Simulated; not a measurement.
Born–Oppenheimer molecular dynamics of CH$_{10}$BNSi$_{2}$ (15 atoms, charge 0, multiplicity 1). It starts from a relaxed structure.

All numbers below come from an electronic-structure code, UKS PBE-D4/STO-3G.

```
ensemble        : NVT, Langevin thermostat
time step       : 0.25 fs
steps asked     : 150
set temperature : 2000 K
friction        : 0.001 /fs
seed            : 693057
```

First frame:

```xyz
15
Properties=species:S:1:pos:R:3
C -1.913 -0.036 -0.865
Si -0.061 -0.075 -0.477
Si 0.482 -2.121 0.317
B 0.447 1.330 0.796
N 1.550 2.145 0.570
H -2.195 -0.832 -1.576
H -2.516 -0.175 0.048
H -2.207 0.928 -1.312
H 0.648 0.103 -1.743
H 0.104 -3.182 -0.606
H -0.174 -2.403 1.586
H 1.916 -2.242 0.542
H -0.144 1.516 1.800
H 1.873 2.898 1.226
H 2.168 2.096 -0.277
```

(1) What does the run give?

(2) What happens to the structure?

(3) How do temperature and energy run in time?

Answers

(1) All steps were run.

| Property | Result |
| --- | --- |
| steps done | 150 |
| time covered | 37.5 fs |
| mean temperature over the second half | 1198 K |
| spread of the potential energy over the second half | 10.5 meV per atom |
| mean potential energy of the second half above the start | 93.7 meV per atom |

The mean temperature of the second half is 40 % below the set value. A run of 0.037 ps of so small a system gives no equilibrium averages. Limits of this set-up: minimal basis.

(2) The same pairs are bonded in the first frame and the last. Pairs count as bonded within 1.25 times the sum of covalent radii (0.12 Å more for H–H). The details hang on the random start.

(3) 
```json
{"time (fs)": "0.0", "T (K)": "1867", "potential energy less start (eV)": "0.000"}
{"time (fs)": "3.0", "T (K)": "1419", "potential energy less start (eV)": "0.853"}
{"time (fs)": "6.0", "T (K)": "1111", "potential energy less start (eV)": "1.465"}
{"time (fs)": "9.0", "T (K)": "1083", "potential energy less start (eV)": "1.455"}
{"time (fs)": "12.0", "T (K)": "1020", "potential energy less start (eV)": "1.441"}
{"time (fs)": "15.0", "T (K)": "1269", "potential energy less start (eV)": "1.060"}
{"time (fs)": "18.0", "T (K)": "1317", "potential energy less start (eV)": "1.017"}
{"time (fs)": "21.0", "T (K)": "1175", "potential energy less start (eV)": "1.350"}
{"time (fs)": "24.0", "T (K)": "1178", "potential energy less start (eV)": "1.381"}
{"time (fs)": "27.0", "T (K)": "1152", "potential energy less start (eV)": "1.507"}
{"time (fs)": "30.0", "T (K)": "1149", "potential energy less start (eV)": "1.557"}
{"time (fs)": "33.0", "T (K)": "1168", "potential energy less start (eV)": "1.523"}
{"time (fs)": "36.0", "T (K)": "1235", "potential energy less start (eV)": "1.372"}
```

Time of the run: 6.2 min on 1 thread of Intel(R) Xeon(R) 6975P-C (Granite Rapids) (shared host), peak memory 0.15 GiB.
